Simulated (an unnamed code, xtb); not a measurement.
**C3H11GeNO: 5 structures ranked**

5 gas-phase structures of C3H11GeNO, from a drawn sample of its isomers (lower ones may exist). Each was relaxed with GFN2-xTB; where two conformers were screened, the lower at r2SCAN-D4/def2-SVP is listed:

A. `C[CH2][Ge@H]([NH2])[O]C`, a singlet
B. `CC[O][GeH2][NH]C`, a singlet
C. `C[O][GeH2][N](C)C`, a singlet
D. `CC(C)[O][GeH2][NH2]`, a singlet
E. `CC[O][Ge@H]([CH3])[NH2]`, a singlet

**Question.** Estimate their order in r2SCAN-D4/def2-SVP energy at these geometries, lowest first.

**Answer.** Calculated order at r2SCAN-D4/def2-SVP: E (0.0), D (4.0), A (6.4), B (15.8), C (24.2) kcal/mol.

Energies above the lowest of each column, in kcal/mol; the last columns are at B3LYP/def2-SVP geometries and were run for some of them only (a dash: not run or not comparable):

```csv
structure,GFN2-xTB,HF/STO-3G,r2SCAN-D4/def2-SVP,B3LYP/def2-SVP,CCSD(T)/def2-SVP + ΔMP2/def2-TZVPP
E,7.7,0.0,0.0,0.0,0.0
D,0.0,5.5,4.0,4.5,6.3
A,12.3,5.5,6.4,4.7,4.7
B,8.2,12.4,15.8,14.4,–
C,10.9,16.1,24.2,–,–
```

CCSD(T)/def2-SVP + ΔMP2/def2-TZVPP puts E lowest of those it was run on; GFN2-xTB picks D. CCSD(T)/def2-SVP + ΔMP2/def2-TZVPP orders those it was run on as E (0.0), A (4.7), D (6.3) kcal/mol. Flexible structures stand in one conformer each, not always the lowest. Frequencies (GFN2-xTB) were run for A, D, E alone. The ΔMP2 step shifts differences by up to 3.7 kcal/mol, which makes them less sure. ΔMP2 is the change of the MP2 energy from the smaller to the larger basis.

Over these structures GFN2-xTB departs from r2SCAN-D4/def2-SVP by 7.3 kcal/mol on average once a common shift is removed. The r2SCAN-D4/def2-SVP energy: about 2.5 s on a shared host (unnamed code).

Hardware for the timed runs behind this: 4 threads of Arm Neoverse V1. The machines were shared, and the unnamed code was a development build.
